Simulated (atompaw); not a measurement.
## Scattering properties, PAW (atompaw) potential for Cr (Z = 24)

```json
{
  "Element": "Cr (Z = 24)",
  "Generator": "atompaw 4.2.0.5",
  "Type": "PAW",
  "Functional": "PBE",
  "Relativity": "scalar-relativistic",
  "Frozen core": "[Ne]",
  "Valence charge": "14",
  "Reference configuration": "3s2 3p6 3d5 4s1 4p0",
  "Partial waves": "3s (bound): rc 1.35 bohr; 4s (bound): rc 1.50 bohr; 3p (bound): rc 1.35 bohr; 4p (bound, empty): rc 2.40 bohr; 3d (bound): rc 2.40 bohr; 3d channel at 0.55 Ry: rc 2.40 bohr",
  "Local potential": "bessel scheme, radius 1.85 bohr",
  "Core correction": "smooth core density matched at 1.75 bohr",
  "Augmentation charge": "gaussian compensation charge, radius 2.10 bohr; PAW radius 2.40 bohr; waves and projectors: custom rrkj gramschmidtortho"
}
```

The phase is arctan(r·u′/u) with u = r·R(r), unwrapped; energies in Ry, scanned from -7 to 5 Ry. A pole is an energy at which the radial function vanishes at the test radius. The pseudo phase is shifted by a multiple of π to meet the all-electron one at the reference energy, and phase errors are pseudo minus all-electron; the curves can meet again beyond the range given. Levels narrower than the energy grid can be missing from the lists of poles.

| channel | radius (bohr) | reference energy (Ry) | poles, all-electron | poles, pseudo | unbroken range about the reference energy with phases within 0.05 rad | phase error 1 Ry above the reference energy (rad) |
| --- | --- | --- | --- | --- | --- | --- |
| s | 2.41 | -0.29 | -5.41, 2.82 | -5.41, 2.83 | the whole range | +0.000 |
| p | 2.41 | -0.07 | -3.28, 3.87 | -3.28, 3.54 | below 5.0 | -0.022 |
| d | 2.41 | -0.21 | 0.09 | 0.09 | below 2.2 | +0.000 |

Phases in the p channel:

| E (Ry) | all-electron | pseudo |
| --- | --- | --- |
| -7.00 | 1.406 | 1.405 |
| -6.76 | 1.402 | 1.401 |
| -6.52 | 1.399 | 1.397 |
| -6.28 | 1.395 | 1.394 |
| -6.04 | 1.391 | 1.389 |
| -5.80 | 1.386 | 1.385 |
| -5.56 | 1.381 | 1.380 |
| -5.32 | 1.376 | 1.374 |
| -5.08 | 1.369 | 1.368 |
| -4.84 | 1.362 | 1.361 |
| -4.60 | 1.354 | 1.352 |
| -4.36 | 1.343 | 1.341 |
| -4.12 | 1.328 | 1.327 |
| -3.88 | 1.305 | 1.303 |
| -3.64 | 1.248 | 1.246 |
| -3.40 | 0.144 | 0.138 |
| -3.16 | -1.698 | -1.699 |
| -2.92 | -1.764 | -1.765 |
| -2.68 | -1.793 | -1.794 |
| -2.44 | -1.814 | -1.816 |
| -2.20 | -1.834 | -1.835 |
| -1.96 | -1.853 | -1.855 |
| -1.72 | -1.875 | -1.877 |
| -1.48 | -1.900 | -1.901 |
| -1.24 | -1.929 | -1.930 |
| -1.00 | -1.964 | -1.965 |
| -0.76 | -2.008 | -2.009 |
| -0.52 | -2.065 | -2.066 |
| -0.28 | -2.143 | -2.143 |
| -0.04 | -2.252 | -2.253 |
| 0.20 | -2.417 | -2.418 |
| 0.44 | -2.672 | -2.676 |
| 0.68 | -3.050 | -3.062 |
| 0.92 | -3.496 | -3.518 |
| 1.16 | -3.869 | -3.895 |
| 1.40 | -4.121 | -4.146 |
| 1.64 | -4.283 | -4.307 |
| 1.88 | -4.393 | -4.415 |
| 2.12 | -4.470 | -4.492 |
| 2.36 | -4.528 | -4.550 |
| 2.60 | -4.572 | -4.595 |
| 2.84 | -4.609 | -4.632 |
| 3.08 | -4.638 | -4.663 |
| 3.32 | -4.664 | -4.690 |
| 3.56 | -4.687 | -4.714 |
| 3.80 | -4.707 | -4.737 |
| 4.04 | -4.726 | -4.758 |
| 4.28 | -4.743 | -4.779 |
| 4.52 | -4.760 | -4.800 |
| 4.76 | -4.777 | -4.821 |
| 5.00 | -4.794 | -4.844 |

Timing: the atompaw run behind this needed 7.7 s (wall time) on one thread (processor not recorded).
